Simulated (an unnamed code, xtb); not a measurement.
One start, two levels: trisilylamine (intended: SMILES [SiH3]N([SiH3])[SiH3]), reference geometry (rough xTB geometry).

```xyz
13

Si    -1.4364     0.8034     0.5547
N     -0.0787    -0.0687    -0.1086
Si     0.4280    -1.5588     0.6450
Si     0.9973     0.7435    -1.2161
H     -2.4283    -0.1838     0.9730
H     -1.0264     1.6198     1.7011
H     -1.9642     1.6605    -0.5042
H     -0.7786    -2.2879     1.0293
H      1.1991    -2.3074    -0.3438
H      1.2515    -1.2867     1.8286
H      1.9717     1.5621    -0.4857
H      1.6860    -0.2851    -1.9917
H      0.1792     1.5892    -2.0821
```
Charge 0, spin multiplicity 1.

With GFN2-xTB (xtb) the first stationary point (minimum) lies 0.02 kJ/mol below the start; the intended bonds are there; point group C3v.

Q: What does PBE0/def2-TZVP, restricted as run in the unnamed code give from the same start?

A: The same connectivity: the first stationary point (minimum) lies 11.31 kJ/mol below the start; the intended bonds are there; point group C3h.
Bonds (Å): Si1–N2 1.737, Si1–H5 1.488, Si1–H6 1.487, Si1–H7 1.487, N2–Si3 1.737, N2–Si4 1.737, Si3–H8 1.487, Si3–H9 1.488, Si3–H10 1.487, Si4–H11 1.487, Si4–H12 1.487, Si4–H13 1.488; angles (°): N2–Si1–H5 107.3, N2–Si1–H6 111.5, N2–Si1–H7 111.5, H5–Si1–H6 109.2, H5–Si1–H7 109.2, H6–Si1–H7 108.2, Si1–N2–Si3 120.0, Si1–N2–Si4 120.0, Si3–N2–Si4 120.0, N2–Si3–H8 111.5, N2–Si3–H9 107.3, N2–Si3–H10 111.5, H8–Si3–H9 109.2, H8–Si3–H10 108.2 (the first ones only).  Bonds are judged by distance (1.2 times the sum of covalent radii, 1.32 for bridging hydrogen, 1.5 where pieces are held stiffly; atoms across a flat four-ring of two O, N, S or halogen bridges, and doubly bridged s-block atoms, are not joined).
